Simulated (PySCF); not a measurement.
C3F3, charge +1, singlet, at a GFN2-xTB geometry (a state made from the parent by changing its charge); TPSS/6-31G in PySCF.

PySCF was given this input:
```python
from pyscf import gto, scf, dft

mol = gto.Mole()
mol.atom = '''
    C     2.400048    0.019179    0.084277
    C     1.227998    0.009813    0.043121
    C    -0.378505   -0.003025   -0.013291
    F    -0.687061   -0.978161   -0.802501
    F    -0.763827   -0.193231    1.205027
    F    -0.715473    1.154080   -0.478597
'''
mol.basis = '6-31g'
mol.charge = 1
mol.spin = 0
mol.verbose = 4
mol.build()

mf = dft.RKS(mol)
mf.xc = 'tpss'
mf.kernel()
mf.analyze()
```

Output, abridged:

```
PySCF version 2.14.0

[INPUT] verbose = 4
[INPUT] num. atoms = 6
[INPUT] num. electrons = 44
[INPUT] charge = 1
[INPUT] spin (= nelec alpha-beta = 2S) = 0
[INPUT] symmetry False subgroup None
[INPUT] Mole.unit = angstrom
[INPUT] Symbol           X                Y                Z      unit          X                Y                Z       unit  Magmom
[...]
nuclear repulsion = 223.444707331864
number of shells = 30
number of NR pGTOs = 132
number of NR cGTOs = 54
basis = 6-31g
ecp = {}

******** <class 'pyscf.dft.rks.RKS'> ********
method = RKS
initial guess = minao
damping factor = 0
level_shift factor = 0
DIIS = <class 'pyscf.scf.diis.CDIIS'>
diis_start_cycle = 1
diis_space = 8
diis_damp = 0
SCF conv_tol = 1e-09
SCF conv_tol_grad = None
SCF max_cycles = 50
direct_scf = True
direct_scf_tol = 1e-13
XC library pyscf.dft.libxc version 7.1.2
    S. Lehtola, C. Steigemann, M. J. T. Oliveira, and M. A. L. Marques,  SoftwareX 7, 1–5 (2018)
XC functionals = tpss
    J. Tao, J. P. Perdew, V. N. Staroverov, and G. E. Scuseria,  Phys. Rev. Lett. 91, 146401 (2003)
    J. P. Perdew, J. Tao, V. N. Staroverov, and G. E. Scuseria,  J. Chem. Phys. 120, 6898 (2004)
    J. Tao, J. P. Perdew, V. N. Staroverov, and G. E. Scuseria,  Phys. Rev. Lett. 91, 146401 (2003)
    J. P. Perdew, J. Tao, V. N. Staroverov, and G. E. Scuseria,  J. Chem. Phys. 120, 6898 (2004)
radial grids:
    Treutler-Ahlrichs [JCP 102, 346 (1995); DOI:10.1063/1.469408] (M4) radial grids

becke partition: Becke, JCP 88, 2547 (1988); DOI:10.1063/1.454033
pruning grids: <function nwchem_prune>
grids dens level: 3
symmetrized grids: False
atomic radii adjust function: <function treutler_atomic_radii_adjust>
small_rho_cutoff = 0
Set gradient conv threshold to 3.16228e-05
Initial guess from minao.
tot grids = 85144
init E= -414.683869267617
[...]
cycle= 1 E= -412.822612563374  delta_E= 1.86  |g|= 0.972  |ddm|= 2.95
[...]
cycle= 2 E= -410.204819880954  delta_E= 2.62  |g|= 3.19  |ddm|= 3.09
[...]
cycle= 3 E= -412.76299445824  delta_E= -2.56  |g|= 0.889  |ddm|= 2.66

WARN: HOMO -0.569304934519819 == LUMO -0.569304451076139

cycle= 4 E= -412.867413403825  delta_E= -0.104  |g|= 0.641  |ddm|= 1.87
[...]
cycle= 5 E= -413.043514279034  delta_E= -0.176  |g|= 0.227  |ddm|=  1.9
[...]
cycle= 6 E= -412.972476551208  delta_E= 0.071  |g|= 0.351  |ddm|= 1.84
[...]
cycle= 7 E= -413.017791441608  delta_E= -0.0453  |g|= 0.369  |ddm|= 1.87
[...]
cycle= 8 E= -413.026675307929  delta_E= -0.00888  |g|= 0.333  |ddm|= 0.209
[...]
cycle= 9 E= -412.990435072836  delta_E= 0.0362  |g|= 0.313  |ddm|= 1.81
[...]
cycle= 10 E= -413.037586302659  delta_E= -0.0472  |g|= 0.266  |ddm|= 1.83
[...]
cycle= 11 E= -413.024804063915  delta_E= 0.0128  |g|= 0.322  |ddm|= 0.693
[...]
cycle= 12 E= -412.978990509433  delta_E= 0.0458  |g|= 0.349  |ddm|= 1.73

WARN: HOMO -0.590988006934354 == LUMO -0.590491968978377

cycle= 13 E= -412.976958231895  delta_E= 0.00203  |g|= 0.348  |ddm|= 0.263
[...]
cycle= 14 E= -413.009547195163  delta_E= -0.0326  |g|= 0.334  |ddm|= 0.739
[...]
cycle= 15 E= -412.948695688823  delta_E= 0.0609  |g|= 0.409  |ddm|= 1.66
[...]
cycle= 16 E= -413.034909410279  delta_E= -0.0862  |g|= 0.289  |ddm|= 1.89
[...]
cycle= 17 E= -413.018673849867  delta_E= 0.0162  |g|= 0.346  |ddm|= 0.253
[...]
cycle= 18 E= -412.988529781167  delta_E= 0.0301  |g|= 0.447  |ddm|= 0.24
[...]
cycle= 19 E= -413.002532763318  delta_E= -0.014  |g|= 0.413  |ddm|= 0.267
[...]
cycle= 20 E= -412.98433225427  delta_E= 0.0182  |g|= 0.461  |ddm|= 0.48
[...]
cycle= 21 E= -412.988977661508  delta_E= -0.00465  |g|= 0.445  |ddm|= 0.0509
[...]
cycle= 22 E= -413.036761412861  delta_E= -0.0478  |g|= 0.239  |ddm|= 0.373
[...]
cycle= 23 E= -413.026847787199  delta_E= 0.00991  |g|= 0.303  |ddm|= 1.57
[...]
cycle= 24 E= -412.953105998732  delta_E= 0.0737  |g|= 0.401  |ddm|= 1.78
[...]
cycle= 25 E= -413.030561968964  delta_E= -0.0775  |g|= 0.232  |ddm|= 1.74
[...]
cycle= 26 E= -413.042507595303  delta_E= -0.0119  |g|= 0.224  |ddm|= 1.07
[...]
cycle= 27 E= -413.0268919598  delta_E= 0.0156  |g|= 0.23  |ddm|= 1.66
[...]
cycle= 28 E= -413.045984038465  delta_E= -0.0191  |g|= 0.188  |ddm|= 0.876
[...]
cycle= 29 E= -413.044254164621  delta_E= 0.00173  |g|= 0.195  |ddm|= 0.644
[...]
cycle= 30 E= -413.031218690404  delta_E= 0.013  |g|= 0.269  |ddm|= 0.884
[...]
cycle= 31 E= -413.044541432259  delta_E= -0.0133  |g|= 0.204  |ddm|= 0.659
[...]
cycle= 32 E= -413.045010988484  delta_E= -0.00047  |g|= 0.201  |ddm|= 0.0301
[...]
cycle= 33 E= -413.044521396902  delta_E= 0.00049  |g|= 0.187  |ddm|= 0.327
[...]
cycle= 34 E= -412.965884927693  delta_E= 0.0786  |g|= 0.396  |ddm|= 1.84
[...]
cycle= 35 E= -413.045225433188  delta_E= -0.0793  |g|= 0.186  |ddm|= 1.44
[...]
cycle= 36 E= -413.049394625445  delta_E= -0.00417  |g|= 0.175  |ddm|=  1.3

WARN: HOMO -0.594151665485733 == LUMO -0.593378225702397

cycle= 37 E= -412.98557238094  delta_E= 0.0638  |g|= 0.328  |ddm|=  1.6
[...]
cycle= 38 E= -413.046527248084  delta_E= -0.061  |g|= 0.155  |ddm|= 1.35
[...]
cycle= 39 E= -413.003605449346  delta_E= 0.0429  |g|= 0.302  |ddm|= 1.58
[...]
cycle= 40 E= -413.051536546483  delta_E= -0.0479  |g|= 0.156  |ddm|= 1.66
[...]
cycle= 41 E= -413.050530181678  delta_E= 0.00101  |g|= 0.165  |ddm|= 0.0991
[...]
cycle= 42 E= -413.040907696735  delta_E= 0.00962  |g|= 0.155  |ddm|= 0.972

WARN: HOMO -0.594473454863465 == LUMO -0.593504409909641

cycle= 43 E= -413.046773173619  delta_E= -0.00587  |g|= 0.197  |ddm|= 1.18
[...]
cycle= 44 E= -413.045431040729  delta_E= 0.00134  |g|= 0.148  |ddm|= 0.834
[...]
cycle= 45 E= -413.050090393087  delta_E= -0.00466  |g|= 0.144  |ddm|= 0.572

WARN: HOMO -0.596538695688166 == LUMO -0.595857409000062

cycle= 46 E= -413.000092622728  delta_E= 0.05  |g|= 0.307  |ddm|= 1.18
[...]
cycle= 47 E= -412.961314227481  delta_E= 0.0388  |g|= 0.367  |ddm|= 1.05
[...]
cycle= 48 E= -412.963103862193  delta_E= -0.00179  |g|= 0.387  |ddm|= 0.724
[...]
cycle= 49 E= -413.040141591531  delta_E= -0.077  |g|= 0.245  |ddm|= 1.51
[...]
cycle= 50 E= -413.046867423828  delta_E= -0.00673  |g|= 0.159  |ddm|= 0.196
SCF not converged.
SCF energy = -413.046867423828
**** SCF Summaries ****
Total Energy =                        -413.046867423827962
Nuclear Repulsion Energy =             223.444707331864066
One-electron Energy =                -1001.108980762499073
Two-electron Energy =                  364.617406006807016
Two-electron Coulomb Energy =          411.847099423253894
DFT Exchange-Correlation Energy =      -47.229693416446871
HOMO-LUMO gap [eV] =                     0.124126495623387
**** MO energy ****
[...]
 ** Mulliken pop on meta-lowdin orthogonal AOs  **
 ** Mulliken pop  **
 ** Mulliken atomic charges  **
charge of    0C =      0.44990
charge of    1C =      0.04286
charge of    2C =      0.71529
charge of    3F =     -0.08515
charge of    4F =     -0.14529
charge of    5F =      0.02241

WARN: System has nonzero charge 1; the dipole moment is origin-dependent.
Location of origin: [0. 0. 0.]

Dipole moment(X, Y, Z, Debye):  5.06749,  1.59278, -1.30459
```

The run did not converge; its last values are not results.
